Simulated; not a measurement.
Ce III, 56 electrons, occupied as [Kr] 4d10 4f2 5s2 5p5 6p1 (not the ground configuration).

Method: Dirac Kohn-Sham, exchange-only LDA, spin-unpolarised, spherical densities, finite nucleus; open shells are shared between the two j in proportion to 2j + 1; Fermi nuclear charge, rms radius 4.8771 fm; computed with a radial shooting solver on a logarithmic mesh with Libxc functionals.

Energy parts (eV):
| part | energy |
|---|---|
| total | -240851.63 |
| kinetic | 258425.78 |
| electron-nucleus | -586390.06 |
| Hartree | 92487.76 |
| exchange | -5375.11 |

Orbitals (lengths in bohr, moments of r in powers of bohr):
orbital      occ.  eigenvalue (eV)   <1/r>
1s1/2           2        -40200.17   63.28
2s1/2           2        -6443.561   14.92
2p1/2           2        -6087.451   14.91
2p3/2           4        -5641.397   13.51
3s1/2           2        -1393.982   5.381
3p1/2           2        -1242.759   5.298
3p3/2           4        -1155.133   4.947
3d3/2           4        -889.6093   4.816
3d5/2           6        -870.7632   4.727
4s1/2           2        -289.6783   2.230
4p1/2           2        -233.6026   2.126
4p3/2           4        -214.7855   2.009
4d3/2           4        -122.6598   1.786
4d5/2           6        -119.3903   1.757
5s1/2           2         -54.0309  0.8726
5p1/2     1.66667         -38.7490  0.7729
5p3/2     3.33333         -35.9802  0.7333
4f5/2    0.857143         -17.4123   1.169
4f7/2     1.14286         -17.1077   1.158
6p1/2    0.333333         -11.1430  0.2984
6p3/2    0.666667         -10.7025  0.2877

The highest occupied level is 6p3/2 at -10.702 eV. The density falls to 0.001 e/bohr^3 at r = 4.74 bohr. The electron density at the nucleus is 3.813e+05 e/bohr^3.

The calculation behind this needed 0.21 s of wall time on one thread (processor not recorded).
